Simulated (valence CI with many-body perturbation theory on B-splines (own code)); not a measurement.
**Energy levels of Ds71+**

Level of theory: valence CI with perturbative core correlation (CI+MBPT): three valence electrons over a frozen Dirac-Fock core [Kr], a basis of 7 s, 7 p, 8 d, 6 f, 4 g, 1 h functions for each j, with the one-electron correlation potential Σ1, the two-electron term Σ2, the three-electron term Σ3, Breit, model QED; selected CI, second order for the rest, scaled by the run's own slope (own B-spline code, finite nucleus).

The last digits are not significant, and no measured levels were compared; by estimate large intervals hold to a few tenths of a per cent, small ones and those within an open d or f shell to about a per cent. The list stops below the first excitations out of the core. Only levels of the ground parity were solved; by the run's estimate the other parity begins above the list, which can be wrong where configurations are misplaced.

Levels 1 to 7 of 7, with energies above the lowest level, (4d3/2^3) J=3/2. "Leading %" is the weight of the configuration and term that name the level; weights of strongly mixed levels are sums over their largest components and can fall short, so below about 35 % the name and the second component can differ from the true leading terms, or belong to a minority configuration. In the jj column 3d3/2^4 stands for four electrons in 3d with j = 3/2. Lifetimes count E1, E2, E3, M1 and M2 decay at the calculated energies, and are blank where another channel may lead or the interval is too uncertain; long ones can be off by a factor of two.

| No. | Configuration | Term | J | E (cm⁻¹) | Leading % | Lifetime | Second component | Leading jj |
| --- | --- | --- | --- | --- | --- | --- | --- | --- |
| 1 | 4d3 | 2D | 3/2 | 0 | 44 |  | 37 % 4d3 4F | 4d3/2^3 (100 %) |
| 2 | 4d3 | 4F | 5/2 | 1131900 | 77 | 33.3 ns | 20 % 4d3 2D | 4d3/2^2 4d5/2 (100 %) |
| 3 | 4d3 | 4P | 3/2 | 1160800 | 38 | 43.1 ns | 35 % 4d3 4F | 4d3/2^2 4d5/2 (100 %) |
| 4 | 4d3 | 2H | 9/2 | 1187600 | 51 |  | 40 % 4d3 2G | 4d3/2^2 4d5/2 (100 %) |
| 5 | 4d3 | 2G | 7/2 | 1192300 | 51 | 17.0 μs | 26 % 4d3 2F | 4d3/2^2 4d5/2 (100 %) |
| 6 | 4d3 | 4P | 1/2 | 1192400 | 55 | 117 ns | 45 % 4d3 2P | 4d3/2^2 4d5/2 (100 %) |
| 7 | 4d3 | 2D | 5/2 | 1328400 | 54 | 586 ns | 25 % 4d3 2F | 4d3/2^2 4d5/2 (100 %) |

The ionisation energy to 4d2 3F_2 of the next ion comes out as 5399.1 eV (NIST: 5400 ± 60 eV (theoretical)). All 7 levels together are meant to be complete up to 1967200 cm⁻¹.

Time and hardware: the calculation behind this took 37 s of wall time on one thread of Intel Xeon Platinum 8488C (Sapphire Rapids). The host was shared with other jobs, which can slow a run.
